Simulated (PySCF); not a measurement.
A survey of 29Si NMR shifts

All values are calculated (PySCF): GIAO PBE0/pcSseg-1 shieldings, coordinates at the GFN2-xTB level. Fast rotation and ring inversion assumed for equivalent nuclei, a single conformation, relativity neglected, no solvent.

Shieldings were converted by a linear fit to measured shifts: 29Si (scatter 8.9 ppm rms, 25.8 ppm with the 6 outliers that the fit left out vs TMS, solution or neat liquid). A few per cent of atoms miss by over 2 rms, more outside the fitted compound classes.

Q: Give the 29Si shifts of `FC(F)(F)[SiH2]O[SiH2]O[SiH3]`, `FC1([SiH](N[SiH3])N[SiH3])CC1`, `CC(C)[SiH2][C@H](Cl)C[SiH3]`, `CO[SiH2][SiH2]c1cccs1`, `CO/C([SiH3])=C(/C(=O)F)C(F)(F)F`, `CCCN(C)[SiH2]P`, `[SiH3]OCC([SiH3])([SiH3])Cl`.

A: 
```tsv
compound	environment	δ (ppm)
[F:1][C:2]([F:3])([F:4])[SiH2:5][O:6][SiH2:7][O:8][SiH3:9]	Si9: silicon bonded to O, 3 H	-38.4
[F:1][C:2]([F:3])([F:4])[SiH2:5][O:6][SiH2:7][O:8][SiH3:9]	Si5: silicon bonded to C, O, 2 H	-45.0
[F:1][C:2]([F:3])([F:4])[SiH2:5][O:6][SiH2:7][O:8][SiH3:9]	Si7: silicon bonded to 2 O, 2 H	-47.2
[F:1][C:2]1([SiH:3]([NH:4][SiH3:5])[NH:6][SiH3:7])[CH2:8][CH2:9]1	Si3: silicon bonded to C, 2 N, H	-24.6
[F:1][C:2]1([SiH:3]([NH:4][SiH3:5])[NH:6][SiH3:7])[CH2:8][CH2:9]1	Si5/7: silicon bonded to N, 3 H (×2)	-54.4
[CH3:1][CH:2]([CH3:3])[SiH2:4][C@H:5]([Cl:6])[CH2:7][SiH3:8]	Si4: silicon bonded to 2 C, 2 H	-20.4
[CH3:1][CH:2]([CH3:3])[SiH2:4][C@H:5]([Cl:6])[CH2:7][SiH3:8]	Si8: silicon bonded to C, 3 H	-65.7
[CH3:1][O:2][SiH2:3][SiH2:4][c:5]1[cH:6][cH:7][cH:8][s:9]1	Si3: silicon bonded to O, Si, 2 H	-27.1
[CH3:1][O:2][SiH2:3][SiH2:4][c:5]1[cH:6][cH:7][cH:8][s:9]1	Si4: silicon bonded to C, Si, 2 H	-74.3
CO/C([SiH3])=C(/C(=O)F)C(F)(F)F	silicon bonded to C, 3 H	-95.2
CCCN(C)[SiH2]P	silicon bonded to N, P, 2 H	-32.9
[SiH3:1][O:2][CH2:3][C:4]([SiH3:5])([SiH3:6])[Cl:7]	Si1: silicon bonded to O, 3 H	-36.1
[SiH3:1][O:2][CH2:3][C:4]([SiH3:5])([SiH3:6])[Cl:7]	Si5/6: silicon bonded to C, 3 H (×2)	-52.3
```

Timing: 7 timed runs behind this (PBE0/pcSseg-1 NMR shielding; inputs of 16 to 23 atoms) took 36 s to 2.5 min of wall time each (median 83 s), on one thread of Arm Neoverse N1 or Arm Neoverse V2 (where recorded). Some hosts were shared with other jobs.
